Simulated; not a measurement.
## Nudged elastic band run: Al₁₈H

The input (input.yaml):

```yaml
crystal:
  lattice:
    - [5.727565, 0.0, 0.0]
    - [4.295674, 7.440325, 0.0]
    - [0.0, 0.0, 16.676537]
  atoms:
    - { symbol: Al, position: [0.1666667, 0.1111111, 0.0599645] }
    - { symbol: Al, position: [0.6666667, 0.1111111, 0.0599645] }
    - { symbol: Al, position: [0.1666667, 0.4444444, 0.0599645] }
    - { symbol: Al, position: [0.6666667, 0.4444444, 0.0599645] }
    - { symbol: Al, position: [0.1666667, 0.7777778, 0.0599645] }
    - { symbol: Al, position: [0.6666667, 0.7777778, 0.0599645] }
    - { symbol: Al, position: [-0.16671228, 0.22198124, 0.19887052] }
    - { symbol: Al, position: [0.33416449, 0.22213004, 0.20188578] }
    - { symbol: Al, position: [-0.16315869, 0.55214156, 0.19952142] }
    - { symbol: Al, position: [0.33266943, 0.55565302, 0.20036781] }
    - { symbol: Al, position: [-0.16688428, 0.89058879, 0.20183065] }
    - { symbol: Al, position: [0.33111945, 0.888429, 0.2017852] }
    - { symbol: Al, position: [-0.00336865, 0.00342666, 0.34008419] }
    - { symbol: Al, position: [0.49560609, -0.00102489, 0.34162342] }
    - { symbol: Al, position: [-0.00801505, 0.33680494, 0.34098483] }
    - { symbol: Al, position: [0.50061803, 0.33720173, 0.34099809] }
    - { symbol: Al, position: [0.00359409, 0.66080604, 0.34140663] }
    - { symbol: Al, position: [0.50535017, 0.66039668, 0.34115388] }
    - { symbol: H, position: [0.51325013, 0.00037052, 0.43801455] }
basis:
  ecutwfc: 420.0
kpoints:
  mp_grid: { grid: [3, 2, 1] }
hamiltonian:
  xc: pbe
  pseudopotentials: { kind: paw, paw: { folder: soft_1 } }
scf:
  occupations: { method: gaussian, width: 0.05 }
  lower_state_search: "off"
neb:
  images: 5
  f_tol: 0.05
  initial_path: idpp
  max_iterations: 24
  optimiser: lbfgs
  constraints: [{ sites: [0, 1, 2, 3, 4, 5] }]
  final_atoms:
    - { symbol: Al, position: [0.1666667, 0.1111111, 0.0599645] }
    - { symbol: Al, position: [0.6666667, 0.1111111, 0.0599645] }
    - { symbol: Al, position: [0.1666667, 0.4444444, 0.0599645] }
    - { symbol: Al, position: [0.6666667, 0.4444444, 0.0599645] }
    - { symbol: Al, position: [0.1666667, 0.7777778, 0.0599645] }
    - { symbol: Al, position: [0.6666667, 0.7777778, 0.0599645] }
    - { symbol: Al, position: [-0.16733056, 0.22231968, 0.20036781] }
    - { symbol: Al, position: [0.33684132, 0.21880822, 0.19952142] }
    - { symbol: Al, position: [-0.16888054, 0.55509566, 0.2017852] }
    - { symbol: Al, position: [0.33311573, 0.55725545, 0.20183065] }
    - { symbol: Al, position: [-0.1658355, 0.8887967, 0.20188578] }
    - { symbol: Al, position: [0.33328773, 0.8886479, 0.19887052] }
    - { symbol: Al, position: [0.00061804, 0.00386839, 0.34099809] }
    - { symbol: Al, position: [0.49198496, 0.0034716, 0.34098483] }
    - { symbol: Al, position: [0.00535018, 0.32706334, 0.34115388] }
    - { symbol: Al, position: [0.5035941, 0.3274727, 0.34140663] }
    - { symbol: Al, position: [-0.0043939, 0.66564177, 0.34162342] }
    - { symbol: Al, position: [0.49663136, 0.67009332, 0.34008419] }
    - { symbol: H, position: [1.01325014, -0.33296282, 0.43801455] }
  order_check: false
```

Run as:

```bash
$ dft run input.yaml --threads 1 --pin off --max-ram 3072MiB --backend cpu --events-out ev --progress --plain --runs-dir out
```

Output, in part (warnings, iteration lines):

```
NEB end point (image 0): max|allowed force component| = 2.516e-2 eV/Å (the criterion of neb.relax_end_points is 1.000e-2)
NEB end point (image 6): max|allowed force component| = 2.516e-2 eV/Å (the criterion of neb.relax_end_points is 1.000e-2)
NEB iter   1: max|band force component| = 1.672e0 eV/Å  barrier→ = 0.8920 eV  barrier← = 0.8920 eV  Δτ_max = 0.0239 Å  (84 SCF iters)
NEB iter   2: max|band force component| = 1.656e0 eV/Å  barrier→ = 0.8311 eV  barrier← = 0.8311 eV  Δτ_max = 0.2000 Å  (39 SCF iters)
NEB iter   3: max|band force component| = 1.555e0 eV/Å  barrier→ = 0.3559 eV  barrier← = 0.3559 eV  Δτ_max = 0.2000 Å  (50 SCF iters)
NEB iter   4: max|band force component| = 1.080e0 eV/Å  barrier→ = 0.0303 eV  barrier← = 0.0303 eV  Δτ_max = 0.2000 Å  (45 SCF iters)
NEB iter   5: max|band force component| = 6.985e-1 eV/Å  barrier→ = 0.0030 eV  barrier← = 0.0030 eV  Δτ_max = 0.1836 Å  (45 SCF iters)
NEB iter   6: max|band force component| = 5.438e-1 eV/Å  barrier→ = 0.0000 eV  barrier← = 0.0000 eV  Δτ_max = 0.0827 Å  (45 SCF iters)
NEB iter   7: max|band force component| = 2.593e-1 eV/Å  barrier→ = -0.0169 eV  barrier← = -0.0169 eV  CI = image 5  Δτ_max = 0.0038 Å  (41 SCF iters)
NEB iter   8: max|band force component| = 2.037e-1 eV/Å  barrier→ = -0.0180 eV  barrier← = -0.0180 eV  CI = image 5  Δτ_max = 0.0506 Å  (27 SCF iters)
NEB iter   9: max|band force component| = 2.172e-1 eV/Å  barrier→ = -0.0206 eV  barrier← = -0.0206 eV  CI = image 5  Δτ_max = 0.0034 Å  (41 SCF iters)
NEB iter  10: max|band force component| = 1.588e-1 eV/Å  barrier→ = -0.0211 eV  barrier← = -0.0211 eV  CI = image 5  Δτ_max = 0.0337 Å  (25 SCF iters)
NEB iter  11: max|band force component| = 1.560e-1 eV/Å  barrier→ = -0.0214 eV  barrier← = -0.0214 eV  CI = image 5  Δτ_max = 0.0490 Å  (36 SCF iters)
NEB iter  12: max|band force component| = 2.541e-1 eV/Å  barrier→ = -0.0203 eV  barrier← = -0.0203 eV  CI = image 5  Δτ_max = 0.0037 Å  (34 SCF iters)
NEB iter  13: max|band force component| = 1.959e-1 eV/Å  barrier→ = -0.0209 eV  barrier← = -0.0209 eV  CI = image 5  Δτ_max = 0.0286 Å  (25 SCF iters)
NEB iter  14: max|band force component| = 1.393e-1 eV/Å  barrier→ = -0.0205 eV  barrier← = -0.0205 eV  CI = image 5  Δτ_max = 0.0279 Å  (35 SCF iters)
NEB iter  15: max|band force component| = 1.940e-1 eV/Å  barrier→ = -0.0192 eV  barrier← = -0.0192 eV  CI = image 5  Δτ_max = 0.0031 Å  (31 SCF iters)
NEB iter  16: max|band force component| = 1.340e-1 eV/Å  barrier→ = -0.0197 eV  barrier← = -0.0197 eV  CI = image 5  Δτ_max = 0.0242 Å  (24 SCF iters)
NEB iter  17: max|band force component| = 1.282e-1 eV/Å  barrier→ = -0.0192 eV  barrier← = -0.0192 eV  CI = image 5  Δτ_max = 0.0350 Å  (34 SCF iters)
NEB iter  18: max|band force component| = 2.131e-1 eV/Å  barrier→ = -0.0173 eV  barrier← = -0.0173 eV  CI = image 5  Δτ_max = 0.0031 Å  (32 SCF iters)
NEB iter  19: max|band force component| = 1.633e-1 eV/Å  barrier→ = -0.0177 eV  barrier← = -0.0177 eV  CI = image 5  Δτ_max = 0.0280 Å  (22 SCF iters)
NEB iter  20: max|band force component| = 1.268e-1 eV/Å  barrier→ = -0.0169 eV  barrier← = -0.0169 eV  CI = image 5  Δτ_max = 0.0303 Å  (35 SCF iters)
NEB iter  21: max|band force component| = 2.077e-1 eV/Å  barrier→ = -0.0153 eV  barrier← = -0.0153 eV  CI = image 5  Δτ_max = 0.0033 Å  (31 SCF iters)
NEB iter  22: max|band force component| = 1.419e-1 eV/Å  barrier→ = -0.0159 eV  barrier← = -0.0159 eV  CI = image 5  Δτ_max = 0.0208 Å  (25 SCF iters)
NEB iter  23: max|band force component| = 1.282e-1 eV/Å  barrier→ = -0.0156 eV  barrier← = -0.0156 eV  CI = image 5  Δτ_max = 0.0281 Å  (33 SCF iters)
NEB iter  24: max|band force component| = 1.953e-1 eV/Å  barrier→ = -0.0141 eV  barrier← = -0.0141 eV  CI = image 5  Δτ_max = 0.0029 Å  (32 SCF iters)
Error: NEB band did not converge after 24 iterations: max|band force component| = 1.95e-1 eV/Å (threshold 5.0e-2); raise `neb.max_iterations` in a new run, which can start from the last band evaluated (`neb.initial_path`, with `crystal.atoms` and `neb.final_atoms` set to its first and last images), …
```

It did not converge within its limit. The band didn't meet its force threshold, so its energies are provisional: the largest band force was still 0.20 eV/Å, and over the last iterations the top stayed at 0.00 eV. Inner images lie below an end point, which means an intermediate or an end that isn't the lowest structure nearby. Limits of this set-up: coarse k mesh, thin slab, slab without dipole correction.

Final band (atoms are numbered from 1 in the order of the input):

```csv
image,path coordinate (Å),energy (eV),Al14–H19 (Å),Al17–H19 (Å)
0,0.00,0.000,1.61,3.29
1,0.63,-0.037,1.64,2.73
2,1.27,-0.257,1.72,2.04
3,1.93,-0.407,1.86,1.79
4,2.61,-0.148,2.34,1.67
5,3.29,-0.014,3.03,1.63
6,3.69,0.000,3.36,1.61
```

Run time: 16 min on 1 thread of Arm Neoverse V2, with other jobs on the host, peak memory 0.89 GiB.
